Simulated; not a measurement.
The same hydrogenolysis along the group B, Al, Ga, In.

Program: an electronic-structure code. Geometries: PBE0-D4/def2-TZVP. ΔE: electronic, gas phase. CBS: MP2 limit from def2 TZ/QZ plus the TZ coupled-cluster correction, frozen cores. This one scheme is used for every species. DFT in def2-TZVPP. def2 core potentials past Kr. For Ga, In outer-core shells are correlated without core-valence functions, which leaves a few kJ/mol of doubt a bond. Scalar relativity is left out up to krypton. Each species was taken in one conformer, which may not be the lowest.

| reaction | PBE-D4 (kJ/mol) | MP2/CBS(def2) (kJ/mol) | CCSD/CBS(def2) (kJ/mol) | CCSD(T)/CBS(def2) (kJ/mol) |
| --- | --- | --- | --- | --- |
| `CBCF` + H₂ → `CBC` + H–F | -109 | -130 | -125 | -123 |
| `[CH3][AlH][CH2]F` + H₂ → `[CH3][AlH][CH3]` + H–F | -128 | -150 | -144 | -143 |
| `[CH3][GaH][CH2]F` + H₂ → `[CH3][GaH][CH3]` + H–F | -119 | -143 | -138 | -136 |
| `[CH3][InH][CH2]F` + H₂ → `[CH3][InH][CH3]` + H–F | -118 | -145 | -138 | -136 |

Largest T1 diagnostic: 0.012, for `[CH3][InH][CH2]F`.

Wall-clock times of runs on species here: PBE0-D4/def2-TZVP vibrational analysis (8 runs), 0.15 s to 2.3 min each. They ran on 2 threads of Arm Neoverse V2 or Intel Xeon Platinum 8559C (where recorded). Some shared hosts; development build.
